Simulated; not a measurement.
Values are calculated unless marked as measured or tabulated.
Initial-state core-level shifts of neutral americium when its valence configuration changes from [Rn] 5f7 7s2. Level of theory: Dirac Kohn-Sham, LDA (Slater exchange, Perdew-Wang correlation), spin-unpolarised, spherical densities, finite nucleus; open shells are shared between the two j in proportion to 2j + 1; Fermi nuclear charge, rms radius 5.9048 fm (a radial shooting solver on a logarithmic mesh with Libxc functionals). Shifts are changes of the shell-averaged eigenvalues in eV (positive: less bound); the change of the density at the nucleus, which sets a Mossbauer isomer shift, is in e/bohr^3, on a base of 7.848e+06.

| valence | 2s | 4d | 5p | 6p | density at nucleus |
|---|---|---|---|---|---|
| 5f6 7s1 7p2 | -8.417 | -8.625 | -8.503 | -6.310 | +20.9 |
| 5f7 6d0.5 7s1.5 | +0.229 | +0.223 | +0.232 | +0.260 | -90.0 |
| 5f5 7s2 7p2 | -14.969 | -15.431 | -15.061 | -10.001 | +482.6 |
| 5f7 6d1 7s1 | +0.393 | +0.381 | +0.399 | +0.454 | -175.3 |
| 5f7 7s1 7p1 | -1.502 | -1.490 | -1.497 | -1.551 | -152.1 |
| 5f7 6d1 7p1 | -0.907 | -0.910 | -0.898 | -0.904 | -338.0 |
| 5f6 6d1 7s2 | -4.465 | -4.704 | -4.569 | -2.442 | +150.5 |

Time and hardware: 8 timed runs behind this needed 0.26 to 0.31 s of wall time each (median 0.29 s), on one thread (processor not recorded).
